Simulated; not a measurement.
Reactions of C$_{2}$H$_{4}$AlN (`[CH3][AlH][C]#N`).

Calculated with an electronic-structure code (gas phase, PBE0-D4/def2-TZVP geometries, no zero-point term in ΔE). CCSD(T)/CBS is the MP2 limit (def2-TZVPP, def2-QZVPP) plus CCSD(T) − MP2 in def2-TZVPP, frozen cores. This one scheme is used for every species. Elements past krypton have def2 core potentials. For Ge, Sb outer-core shells are correlated without core-valence functions, which leaves a few kJ/mol of doubt a bond. Scalar relativity is left out up to krypton. Each species was taken in one conformer, which may not be the lowest.

Q: Order these by ΔE at CCSD(T)/CBS, lowest first. (Estimate.)
A. `[CH3][AlH][C]#N` + `B[SiH2]C` → `B[SiH2][CH2][AlH][CH3]` + `C#N`
B. `[CH3][AlH][C]#N` + `C[SiH2][CH2][GeH3]` → `[CH3][AlH][CH2][GeH3]` + `C[SiH2]C#N`
C. `[CH3][AlH][C]#N` + `O[SiH](Cl)CF` → `N#[C][AlH][OH]` + `C[SiH](Cl)CF`
D. `[CH3][AlH][C]#N` + `C=N[SiH2][SbH2]` → `[CH3][AlH][SiH2][SbH2]` + `C=NC#N`
E. `[CH3][AlH][C]#N` + `NC(F)S` → `CSC(N)F` + `N#[C][AlH2]`

A: C (-41.1 kJ/mol), B (+27.2 kJ/mol), E (+38.9 kJ/mol), A (+65.3 kJ/mol), D (+131.7 kJ/mol).

Largest T1 diagnostic: 0.016, for `C=NC#N`.

Wall-clock times of runs on species here: PBE0-D4/def2-TZVP vibrational analysis (9 runs), 3.6 s to 3.7 min each. They ran on 2 to 4 threads of various AMD EPYC, Arm Neoverse and Intel Xeon processors (where recorded). Some shared hosts; development build.
